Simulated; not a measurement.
Basis sets compared for W(NEt)Me4 (C₆H₁₇NW). The state is a singlet with charge 0. Geometry PBE0-D4/def2-SVP. The program on 2 threads of AMD EPYC 7R13 on a shared host and a share (18 GiB) of an NVIDIA H100 80GB HBM3; times are rough, and most runs start from earlier orbitals.

```xyz
25

W    -0.179   -0.681   -0.296
N     0.518    0.841   -0.727
C     1.060    2.130   -0.974
C     1.022    3.005    0.270
H     2.101    2.025   -1.330
H     0.496    2.613   -1.793
H     1.448    3.997    0.054
H    -0.012    3.137    0.620
H     1.601    2.546    1.085
C     0.595   -1.004    1.732
H     0.402   -0.178    2.429
H     1.679   -1.196    1.708
H     0.105   -1.906    2.139
C     1.186   -2.288   -0.646
H     2.246   -2.081   -0.443
H     1.086   -2.437   -1.744
H     0.909   -3.229   -0.142
C    -1.851   -1.242   -1.512
H    -2.462   -2.050   -1.073
H    -1.384   -1.629   -2.443
H    -2.521   -0.421   -1.806
C    -1.781   -0.057    1.052
H    -1.466    0.606    1.869
H    -2.234   -0.957    1.505
H    -2.562    0.456    0.467
```

In the def2 sets W takes a core potential; there is no spin–orbit coupling.

```csv
level,functions,energy (Eh),HOMO (eV),LUMO (eV),wall time
PBE-D4/def2-SVP,215,-360.1288,-5.32,-2.91,1.6 s
PBE-D4/def2-TZVP,359,-360.4751,-5.47,-3.01,1.9 s
r2SCAN-D4/def2-TZVP,359,-360.6829,-5.70,-2.85,2.1 s
PBE0-D4/def2-SVP,215,-360.1160,-6.55,-2.07,1.8 s
PBE0-D4/def2-TZVP,359,-360.4567,-6.67,-2.10,2 s
```

(1) Estimate the rows for PBE-D4/def2-TZVPD, r2SCAN-D4/def2-TZVPD, PBE0-D4/def2-TZVPD.

Results:

(1) 
| level | functions | energy (Eh) | HOMO (eV) | LUMO (eV) | wall time |
| --- | --- | --- | --- | --- | --- |
| PBE-D4/def2-TZVPD | 455 | -360.4767 | -5.49 | -3.04 | 2.7 s |
| r2SCAN-D4/def2-TZVPD | 455 | -360.6842 | -5.70 | -2.85 | 3.4 s |
| PBE0-D4/def2-TZVPD | 455 | -360.4580 | -6.68 | -2.11 | 2.5 s |
